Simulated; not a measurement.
Reactions of `CO[SiH2]S[SiH2]OC`.

Program: an electronic-structure code. Geometries: PBE0-D4/def2-TZVP. ΔE: electronic, gas phase. CBS: MP2 limit from def2 TZ/QZ plus the TZ coupled-cluster correction, frozen cores. This one scheme is used for every species, atoms too. DFT in def2-TZVPP. No spin–orbit coupling; open shells (•) take unrestricted orbitals. Spin–orbit coupling would lower the free atoms: a little for C, O, S, Si. def2 core potentials past Kr. For Sn outer-core shells are correlated without core-valence functions, so the limit isn't a true one: a few kJ/mol of doubt a bond, and 10 to 20 or more in all where bonds break to atoms. Scalar relativity is left out up to krypton. One conformer a species, not always the lowest.

```json
{"reaction": "`CO[SiH2]S[SiH2]OC` + H₂ → `CO[SiH2]S[SiH3]` + CH₃OH", "CCSD(T)/CBS(def2) (kJ/mol)": "75"}
{"reaction": "`CO[SiH2]S[SiH2]OC` + CH₃SH → `CO[SiH2]SC` + `CO[SiH2]S`", "CCSD(T)/CBS(def2) (kJ/mol)": "3"}
{"reaction": "`CO[SiH2]S[SiH2]OC` → 2 C• + 10 H• + 2 O• + S• + 2 Si•", "CCSD(T)/CBS(def2) (kJ/mol)": "6188"}
{"reaction": "`CO[SiH2]S[SiH2]OC` + `[NH2][ZnH]` → `C[NH][ZnH]` + `CO[SiH2]S[SiH2]O`", "CCSD(T)/CBS(def2) (kJ/mol)": "-22"}
{"reaction": "`CO[SiH2]S[SiH2]OC` + `N[Si](O)(F)F` → `CO[Si](N)(F)F` + `CO[SiH2]S[SiH2]O`", "CCSD(T)/CBS(def2) (kJ/mol)": "?"}
{"reaction": "`CO[SiH2]S[SiH2]OC` + NH₃ → `CO[SiH2]N` + `CO[SiH2]S`", "CCSD(T)/CBS(def2) (kJ/mol)": "9"}
{"reaction": "`CO[SiH2]S[SiH2]OC` + `C[BH][AlH2]` → `CO[SiH2][BH][AlH2]` + `CO[SiH2]SC`", "CCSD(T)/CBS(def2) (kJ/mol)": "?"}
{"reaction": "`CO[SiH2]S[SiH2]OC` + `C[O][Sn][OH]` → `C[O][Sn][O]C` + `CO[SiH2]S[SiH2]O`", "CCSD(T)/CBS(def2) (kJ/mol)": "-7"}
{"reaction": "`CO[SiH2]S[SiH2]OC` + `N[SiH2]F` → `CO[SiH2]N[SiH2]F` + `CO[SiH2]S`", "CCSD(T)/CBS(def2) (kJ/mol)": "3"}
{"reaction": "`CO[SiH2]S[SiH2]OC` + `C[O][Zn][OH]` → `C[O][Zn][O]C` + `CO[SiH2]S[SiH2]O`", "CCSD(T)/CBS(def2) (kJ/mol)": "?"}
```

(1) Fill in the missing values. (Estimate.)

Largest T1 diagnostic: 0.017, for `C[O][Sn][OH]`.

Results:

(1) The program gave: `CO[SiH2]S[SiH2]OC` + `N[Si](O)(F)F` → `CO[Si](N)(F)F` + `CO[SiH2]S[SiH2]O`: -14.3 kJ/mol; `CO[SiH2]S[SiH2]OC` + `C[BH][AlH2]` → `CO[SiH2][BH][AlH2]` + `CO[SiH2]SC`: +131.4 kJ/mol; `CO[SiH2]S[SiH2]OC` + `C[O][Zn][OH]` → `C[O][Zn][O]C` + `CO[SiH2]S[SiH2]O`: -2.8 kJ/mol.

Wall times of runs on species here (2 to 17 atoms): PBE0-D4/def2-TZVPP single point (22 runs), 0.05 to 12 s each on 2 to 4 threads, plus one NVIDIA H100 GPU for 4 of the runs; CCSD(T)/def2-TZVPP single point (18 runs), 0.1 s to 5.8 min each on 2 to 4 threads, plus one NVIDIA H100 GPU for 7 of the runs; PBE0-D4/def2-TZVP relaxation (22 runs), 0.15 s to 2.8 min each on 2 to 4 threads, plus one NVIDIA H100 GPU for 6 of the runs; PBE0-D4/def2-TZVP vibrational analysis (17 runs), 0.15 s to 3.7 min each on 2 to 4 threads, plus one NVIDIA H100 GPU for 2 of the runs. They ran on various AMD EPYC, Arm Neoverse and Intel Xeon processors (where recorded). Some hosts and some GPUs were shared, and the program was a development build.
